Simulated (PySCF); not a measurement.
Predicted microwave data (PBE0-D3(BJ)/def2-SVP geometry optimisation, gas phase (PySCF)) for one isomer of C4H14AsB:

* Rotational constants: A = 3363, B = 1596, C = 1460 MHz
* Dipole components: |μa| = 4.13 D, |μb| = 2.50 D, |μc| = 0.00 D
* Inertial defect: -120.83 u·Å²
* κ: -0.86

Question: Which structure is it? (One computed conformer of each.)
A. `CC(C)(C)[BH2-][AsH3+]`
B. `[CH3:1][CH2:2][CH2:3][B@@H-:4]([CH3:5])[AsH3+:6]` with C1–C2–C3–B4 -175°, C2–C3–B4–C5 -175°
C. `[BH3-:1][AsH2+:2][C@H:3]([CH3:4])[CH2:5][CH3:6]` with B1–As2–C3–C4 57°, As2–C3–C5–C6 69°
D. `[BH3-][AsH2+]C(C)(C)C`

Answer: D. It is [BH3-][AsH2+]C(C)(C)C, an asymmetric top, point group Cs. The candidates at the same level (rigid rotor, commonest isotopes):

```json
{"SMILES": "[BH3-][AsH2+][C@H](C)CC", "A (MHz)": "2978", "B (MHz)": "1525", "C (MHz)": "1348", "μa (D)": "2.57", "μb (D)": "3.24", "μc (D)": "2.28", "Δ (u·Å²)": "-126.17", "point group": "C1", "rotor": "asymmetric top"}
{"SMILES": "[BH3-][AsH2+]C(C)(C)C", "A (MHz)": "3363", "B (MHz)": "1596", "C (MHz)": "1460", "μa (D)": "4.13", "μb (D)": "2.50", "μc (D)": "0.00", "Δ (u·Å²)": "-120.83", "point group": "Cs", "rotor": "asymmetric top"}
{"SMILES": "CC(C)(C)[BH2-][AsH3+]", "A (MHz)": "4129", "B (MHz)": "1046", "C (MHz)": "1041", "μa (D)": "3.24", "μb (D)": "1.58", "μc (D)": "0.01", "Δ (u·Å²)": "-119.68", "point group": "near Cs", "rotor": "–"}
{"SMILES": "CCC[B@@H-](C)[AsH3+]", "A (MHz)": "2878", "B (MHz)": "1114", "C (MHz)": "849.9", "μa (D)": "1.92", "μb (D)": "2.35", "μc (D)": "0.80", "Δ (u·Å²)": "-34.58", "point group": "C1", "rotor": "asymmetric top"}
```

`CC(C)(C)[BH2-][AsH3+]` has B 34 % too low; `[BH3-][AsH2+][C@H](C)CC` has A 11 % too low; `CCC[B@@H-](C)[AsH3+]` has C 42 % too low. In the right answer the mirror of this Cs structure is the ab plane, so μc vanishes by symmetry. No structure here is proved a minimum.

Timing: 4 timed runs behind this (PBE0-D3(BJ)/def2-SVP geometry optimisation; inputs of 20 atoms) needed 74 s to 11 min of wall time each, on one thread (processor not recorded).
